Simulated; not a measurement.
The numbers below are computed, except where a source is named.
The osmium ion Os4+, 72 electrons, occupied as [Kr] 4d10 4f14 5s1.75 5p6 5d4 5f0.25 (fractional occupations, a model configuration). Level of theory: Dirac Kohn-Sham, BLYP, spin-unpolarised, spherical densities, finite nucleus; open shells fill j = l - 1/2 first; Fermi nuclear charge, rms radius 5.4126 fm (a radial shooting solver on a logarithmic mesh with Libxc functionals).

Unscreened Slater integrals over Kohn-Sham orbitals (eV). Large and small components are both included. Empty in this configuration: 5d5/2.

| integral | value |
|---|---|
| F0(5f5/2,5f5/2) | 7.6860 |
| F2(5f5/2,5f5/2) | 4.0577 |
| F4(5f5/2,5f5/2) | 2.6617 |
| F0(5f5/2,5d3/2) | 9.5423 |
| F2(5f5/2,5d3/2) | 3.3396 |
| G1(5f5/2,5d3/2) | 2.9510 |
| G3(5f5/2,5d3/2) | 1.7840 |
| F0(5f5/2,5p3/2) | 9.7724 |
| F2(5f5/2,5p3/2) | 2.5309 |
| G2(5f5/2,5p3/2) | 1.1154 |
| G4(5f5/2,5p3/2) | 0.75153 |
| F0(5f5/2,4f7/2) | 10.094 |
| F2(5f5/2,4f7/2) | 0.95528 |
| F4(5f5/2,4f7/2) | 0.32325 |
| G2(5f5/2,4f7/2) | 0.26761 |
| G4(5f5/2,4f7/2) | 0.19524 |
| G6(5f5/2,4f7/2) | 0.14792 |
| F0(5f5/2,5d5/2) | 9.5129 |
| F2(5f5/2,5d5/2) | 3.4202 |
| F4(5f5/2,5d5/2) | 1.8972 |
| G1(5f5/2,5d5/2) | 3.1091 |
| G3(5f5/2,5d5/2) | 1.8785 |
| G5(5f5/2,5d5/2) | 1.3193 |
| F0(5d3/2,5d3/2) | 16.274 |
| F2(5d3/2,5d3/2) | 8.5902 |
| F0(5d3/2,5p3/2) | 18.100 |
| F2(5d3/2,5p3/2) | 9.2362 |
| G1(5d3/2,5p3/2) | 11.363 |
| G3(5d3/2,5p3/2) | 7.0618 |
| F0(5d3/2,4f7/2) | 20.766 |
| F2(5d3/2,4f7/2) | 5.1611 |
| G3(5d3/2,4f7/2) | 1.7103 |
| G5(5d3/2,4f7/2) | 1.3523 |
| F0(5d3/2,5d5/2) | 16.069 |
| F2(5d3/2,5d5/2) | 8.4799 |
| G2(5d3/2,5d5/2) | 8.4709 |
| G4(5d3/2,5d5/2) | 5.6561 |
| F0(5p3/2,5p3/2) | 20.864 |
| F2(5p3/2,5p3/2) | 11.285 |
| F0(5p3/2,4f7/2) | 25.619 |
| F2(5p3/2,4f7/2) | 8.0143 |
| G2(5p3/2,4f7/2) | 3.2209 |
| G4(5p3/2,4f7/2) | 2.6796 |
| F0(5p3/2,5d5/2) | 17.802 |
| F2(5p3/2,5d5/2) | 8.9870 |
| G1(5p3/2,5d5/2) | 10.903 |
| G3(5p3/2,5d5/2) | 6.7772 |
| F0(4f7/2,4f7/2) | 44.751 |
| F2(4f7/2,4f7/2) | 21.913 |
| F4(4f7/2,4f7/2) | 13.884 |
| F6(4f7/2,4f7/2) | 10.028 |
| F0(4f7/2,5d5/2) | 20.301 |
| F2(4f7/2,5d5/2) | 4.9137 |
| F4(4f7/2,5d5/2) | 2.3277 |
| G1(4f7/2,5d5/2) | 1.7351 |
| G3(4f7/2,5d5/2) | 1.5950 |
| G5(4f7/2,5d5/2) | 1.2654 |
| F0(5d5/2,5d5/2) | 15.873 |
| F2(5d5/2,5d5/2) | 8.3843 |
| F4(5d5/2,5d5/2) | 5.5977 |

The calculation behind this needed 0.16 s on one thread (processor not recorded).
